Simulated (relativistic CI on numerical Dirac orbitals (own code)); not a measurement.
# Hyperfine structure of Pa LVIII, mass number 231

Calculated at this level of theory: Dirac-Coulomb-Breit CI, KLI orbitals optimised for each configuration, QED by a radiative potential, unscaled Slater integrals (own radial code, finite nucleus).

CI space (outside the closed core [Ar] 3d10): 4s2.4p4, 4s.4p5, 4s2.4p3.4d, 4p6, 4s2.4p3.4f, 4s.4p4.4d, 4s.4p4.4f, 4s2.4p2.4d.4f, 4p5.4d, 4s.4p3.4d2, 4p5.4f, 4p4.4d2, 4p3.4d3, 4p3.4d2.4f. Double excitations out of closed p, d and f shells are left out; levels of such configurations are missing from the list, as are those of other unlisted configurations, and high levels can miss mixing partners.

Nuclear spin I = 3/2, μ = 1.99 μN, Q = -1.72 b (tables of Stone and Pyykkö). The electronic factors are computed for point nuclear moments, without core polarisation or the Bohr-Weisskopf and QED corrections.

```tsv
Level	E (Ry)	A (GHz)	B (GHz)
4s2.4p4 3P_2	0.0000	180.1	-30.4
4s2.4p3.4d 3F°_4	20.2467	88.48	-549
4s2.4p4 3P_1	21.0201	-375.3	250
4s2.4p4 1D_2	21.4573	739.9	530
4s.4p5 3P°_2	31.9664	1772	485
4s.4p5 1P°_1	33.2561	-1337	193
```

Levels with J = 0, under 50 % of one LS term, or S terms without an open s electron are left out. Small factors come from cancelling terms and can be off by tens of per cent or more.

At this charge energies of transitions that change n are usually good to better than 1 %, and those within a shell (Δn = 0) to a few per cent.

(1) Give the hyperfine levels of 4s2.4p3.4d 3F°_4 relative to its centre of gravity.

## Answers

(1) With K = F(F + 1) − I(I + 1) − J(J + 1), E = AK/2 + B[¾K(K + 1) − I(I + 1)J(J + 1)]/[2I(2I − 1)J(2J − 1)]: F = 5/2: -933.1, F = 7/2: -246.1, F = 9/2: 284.4, F = 11/2: 393.7 GHz.

LS names give the leading component of a level, which can be under half, so a name can repeat, a term be missing and a line seem to break the LS rules.

Timing: the run behind this needed 3 s of wall time on one thread of Intel Xeon Platinum 8488C (Sapphire Rapids). The host was shared with other jobs.
